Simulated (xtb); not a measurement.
The xtb input:
```
$ xtb mol.xyz --gfn 2 --etemp 5000 --json

# file mol.xyz
16

C      2.15573175    -1.28139252     0.15319051
C      1.88249419    -0.05214001     0.56265108
F      2.80713338     0.67781153     1.20854290
C      0.58121896     0.66182709     0.39996774
O      0.32309313     1.72967712     0.88697556
O     -0.25879003    -0.04343278    -0.36276187
C     -1.55289247     0.52624254    -0.54928930
C     -2.38958239    -0.43327945    -1.38303749
O     -2.82045466    -1.48569687    -0.55395323
H      3.12143483    -1.72351365     0.32517004
H      1.40635785    -1.85668018    -0.35557155
H     -1.45184089     1.49413494    -1.05114403
H     -2.02423289     0.67871011     0.42662084
H     -1.77736006    -0.80935513    -2.21323218
H     -3.24895019     0.11676957    -1.79191564
H     -3.30221676    -2.13229494    -1.07979227
```

Task: What HOMO-LUMO gap does GFN2-xTB (xtb) give?

Result: 3.78 eV

Task: Estimate the partial charges in atom order that GFN2-xTB returns for this input.

Result: C1 -0.10, C2 0.14, F3 -0.19, C4 0.35, O5 -0.38, O6 -0.25, C7 0.08, C8 0.08, O9 -0.42, H10 0.09, H11 0.09, H12 0.06, H13 0.08, H14 0.05, H15 0.04, H16 0.30
